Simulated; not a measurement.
Results of a calculation; reference values are marked as such.
Task: The mean radii <r> (bohr) of the occupied orbitals of an atom or ion are listed with their occupations. Code: a radial shooting solver on a logarithmic mesh with Libxc functionals. Model: scalar-relativistic Kohn-Sham, r2SCAN, spin-polarised, spherical densities, finite nucleus; meta-GGA in the generalised Kohn-Sham scheme; Fermi nuclear charge, rms radius of each element as measured or else 0.836 A^(1/3) + 0.57 fm.

orbital  occ.      <r>
1s up       1  0.01069
1s down     1  0.01069
2s up       1  0.04482
2s down     1  0.04482
2p up       3  0.04411
2p down     3  0.04411
3s up       1   0.1164
3s down     1   0.1164
3p up       3   0.1246
3p down     3   0.1246
3d up       5   0.1146
3d down     5   0.1146
4s up       1   0.2488
4s down     1   0.2488
4p up       3   0.2754
4p down     3   0.2754
4d up       5   0.2845
4d down     5   0.2845
4f up       7   0.2720
4f down     7   0.2720
5s up       1   0.4983
5s down     1   0.4984
5p up       3   0.5704
5p down     3   0.5706
5d up       5   0.6494
5d down     5   0.6493
6s up       1    1.060
6s down     1    1.050
6p up       3    1.337
6p down     3    1.308
5f up       7   0.8321
5f down     7   0.8239
7s up       1    2.520
6d up       4    1.953

Name the element and its charge. Open shells, if any, are filled with parallel spins first.

Result: Z = 107, bohrium, charge +2: Bh2+ in [Rn] 5f14 6d4 7s1. The 1s radius gives Z: for a bare nucleus <r> = (2 gamma + 1)/(2Z) with gamma = sqrt(1 - (Z/c)^2), 0.01051 bohr for Z = 107, and screening makes it slightly larger (0.01069 here). The occupations add up to 105, and the charge is Z minus that.

Timing: the run behind this needed 0.31 s (wall time) on one thread (processor not recorded).
